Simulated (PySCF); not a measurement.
C6H14. Atoms are numbered in the order given.

```xyz
20

C      2.8728     0.8889    -0.3470
C      1.8508     0.0417     0.4093
C      0.4597     0.0556    -0.2273
C     -0.5665    -0.7899     0.5299
C     -1.9536    -0.8520    -0.1207
C     -2.6854     0.4898    -0.1809
H      2.9955     0.5342    -1.3840
H      2.5571     1.9445    -0.3966
H      3.8630     0.8593     0.1348
H      2.2092    -1.0017     0.4746
H      1.7740     0.3972     1.4528
H      0.1096     1.1007    -0.2970
H      0.5317    -0.3072    -1.2699
H     -0.6655    -0.4025     1.5613
H     -0.1732    -1.8172     0.6317
H     -1.8554    -1.2636    -1.1418
H     -2.5736    -1.5753     0.4368
H     -2.7912     0.9295     0.8254
H     -3.6968     0.3755    -0.6020
H     -2.1510     1.2224    -0.8063
```

The structure is a stationary point at B3LYP-D3(BJ)/def2-SVP. One conformer was computed; it need not be the lowest.

Calculation: PySCF with PBE/def2-TZVP.

ESP charges are fitted to the potential on shells at 1.4 to 2.0 van der Waals radii. Atomic charges (e):

| atom | IAO | meta-Löwdin | Mulliken | ESP fit | Löwdin |
|---|---|---|---|---|---|
| C1 | -0.43 | -0.34 | -0.34 | -0.47 | ___ |
| C2 | -0.25 | -0.19 | -0.15 | 0.13 | ___ |
| C3 | -0.25 | -0.20 | -0.24 | 0.10 | -0.28 |
| C4 | -0.25 | -0.20 | -0.14 | -0.24 | -0.28 |
| C5 | -0.25 | -0.19 | -0.13 | 0.20 | ___ |
| C6 | -0.43 | -0.34 | -0.38 | -0.37 | ___ |
| H7 | 0.14 | 0.11 | 0.11 | 0.10 | 0.12 |
| H8 | 0.14 | 0.11 | 0.11 | 0.11 | 0.12 |
| H9 | 0.14 | 0.11 | 0.12 | 0.12 | 0.12 |
| H10 | 0.13 | 0.10 | 0.09 | 0.00 | 0.13 |
| H11 | 0.13 | 0.10 | 0.09 | -0.01 | 0.14 |
| H12 | 0.13 | 0.10 | 0.09 | 0.01 | ___ |
| H13 | 0.12 | 0.10 | 0.08 | 0.00 | ___ |
| H14 | 0.13 | 0.10 | 0.08 | 0.05 | ___ |
| H15 | 0.13 | 0.10 | 0.09 | 0.03 | ___ |
| H16 | 0.13 | 0.10 | 0.09 | -0.02 | 0.14 |
| H17 | 0.13 | 0.10 | 0.10 | -0.01 | 0.14 |
| H18 | 0.14 | 0.11 | 0.11 | 0.10 | 0.12 |
| H19 | 0.14 | 0.11 | 0.12 | 0.09 | 0.12 |
| H20 | 0.14 | 0.11 | 0.12 | 0.08 | 0.12 |

What belongs in the gaps? (An estimate is asked for; the answer gives what the named calculation found.)


- C1, Löwdin: -0.33
- C2, Löwdin: -0.30
- C5, Löwdin: -0.30
- C6, Löwdin: -0.33
- H12, Löwdin: 0.14
- H13, Löwdin: 0.14
- H14, Löwdin: 0.14
- H15, Löwdin: 0.14

Give the Mayer and Wiberg (Löwdin basis) orders of the bonds. (Estimate from the structure and the level; the computed values follow.)


```json
[
 {"bond": "C1–C2", "Mayer": "1.01", "Wiberg": "1.30"},
 {"bond": "C2–C3", "Mayer": "1.03", "Wiberg": "1.22"},
 {"bond": "C3–C4", "Mayer": "1.02", "Wiberg": "1.22"},
 {"bond": "C4–C5", "Mayer": "1.01", "Wiberg": "1.23"},
 {"bond": "C5–C6", "Mayer": "1.01", "Wiberg": "1.30"},
 {"bond": "C1–H7", "Mayer": "0.97", "Wiberg": "0.91"},
 {"bond": "C1–H8", "Mayer": "0.97", "Wiberg": "0.91"},
 {"bond": "C1–H9", "Mayer": "0.97", "Wiberg": "0.91"},
 {"bond": "C2–H10", "Mayer": "0.95", "Wiberg": "0.84"},
 {"bond": "C2–H11", "Mayer": "0.95", "Wiberg": "0.84"},
 {"bond": "C3–H12", "Mayer": "0.95", "Wiberg": "0.84"},
 {"bond": "C3–H13", "Mayer": "0.94", "Wiberg": "0.84"},
 {"bond": "C4–H14", "Mayer": "0.95", "Wiberg": "0.84"},
 {"bond": "C4–H15", "Mayer": "0.94", "Wiberg": "0.84"},
 {"bond": "C5–H16", "Mayer": "0.95", "Wiberg": "0.84"},
 {"bond": "C5–H17", "Mayer": "0.95", "Wiberg": "0.85"},
 {"bond": "C6–H18", "Mayer": "0.97", "Wiberg": "0.91"},
 {"bond": "C6–H19", "Mayer": "0.96", "Wiberg": "0.91"},
 {"bond": "C6–H20", "Mayer": "0.97", "Wiberg": "0.90"}
]
```
